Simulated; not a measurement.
Reactions of `C=[C]([GeH3])[SeH]`.

Program: an electronic-structure code. Geometries: PBE0-D4/def2-TZVP. ΔE: electronic, gas phase. CCSD(T)/CBS adds triple-zeta CCSD(T) − MP2 to the extrapolated MP2 energy (def2 sets, frozen cores). This one scheme is used for every species. def2 core potentials past Kr. For Ge, Se, Sn outer-core shells are correlated without core-valence functions, which leaves a few kJ/mol of doubt a bond. Scalar relativity is left out up to krypton. Each species was taken in one conformer, which may not be the lowest. Close contacts that the SMILES don't draw, and that count in the energies: Se···B 2.35 Å in `CBC[SeH]`.

(1) Order these by ΔE at CCSD(T)/CBS, lowest first. (Best estimate.)
A. `C=[C]([GeH3])[SeH]` + H–F → `C=C(F)[SeH]` + GeH₄
B. `C=[C]([GeH3])[SeH]` + `CNC` → `CNC[SeH]` + `C=[CH][GeH3]`
C. `C=[C]([GeH3])[SeH]` + `[OH][SnH3]` → `[OH][SnH2][SeH]` + `C=[CH][GeH3]`
D. `C=[C]([GeH3])[SeH]` + `CBC` → `CBC[SeH]` + `C=[CH][GeH3]`
E. `C=[C]([GeH3])[SeH]` + `C=N` → `C=N[C](=C)[GeH3]` + H₂Se
F. `C=[C]([GeH3])[SeH]` + PH₃ → `P[SeH]` + `C=[CH][GeH3]`

Largest T1 diagnostic: 0.014, for `[OH][SnH3]`.

Results:

(1) C (-124.3 kJ/mol), F (-47.0 kJ/mol), D (-9.6 kJ/mol), E (-0.1 kJ/mol), B (+11.5 kJ/mol), A (+79.2 kJ/mol).

Wall-clock times of runs on species here (2 to 12 atoms): PBE0-D4/def2-TZVP relaxation (16 runs), 0.76 s to 2.1 min each; PBE0-D4/def2-TZVP vibrational analysis (13 runs), 1.2 s to 2.2 min each. They ran on 2 to 4 threads of various AMD EPYC, Arm Neoverse and Intel Xeon processors (where recorded). Some hosts were shared, and the program was a development build.
